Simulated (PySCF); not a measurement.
Constitutional and geometric isomers with formula H8OSi3. All species are isolated molecules in the gas phase. One relaxed conformer stands for each flexible species; it need not be the lowest. Strings in code marks are SMILES.

Level of theory: PySCF with M06-2X/def2-TZVP // PBE0-D3(BJ)/def2-TZVP. All candidates: neutral, multiplicity 1. Excitations are Tamm–Dancoff values on a coarser integration grid. The basis has no diffuse functions, so Rydberg states are missing or too high.

```
Property               Value
-------------------  -------
T1 excitation (TDA)  5.62 eV
S1 excitation (TDA)  6.22 eV
HOMO–LUMO gap        9.02 eV
```

Task: Say which member has these values.
A) `O[SiH]([SiH3])[SiH3]` (H–O–Si–Si torsion 57°)
B) `[SiH3]O[SiH2][SiH3]` (Si–O–Si–Si torsion 9°)
C) `O[SiH2][SiH2][SiH3]` (H–O–Si–Si torsion 178°, O–Si–Si–Si torsion 51°)

Result: C, `O[SiH2][SiH2][SiH3]` (H–O–Si–Si torsion 178°, O–Si–Si–Si torsion 51°). The others give `[SiH3]O[SiH2][SiH3]` (Si–O–Si–Si torsion 9°): 5.67 eV, 6.29 eV, 9.26 eV; `O[SiH]([SiH3])[SiH3]` (H–O–Si–Si torsion 57°): 5.09 eV, 5.66 eV, 8.62 eV
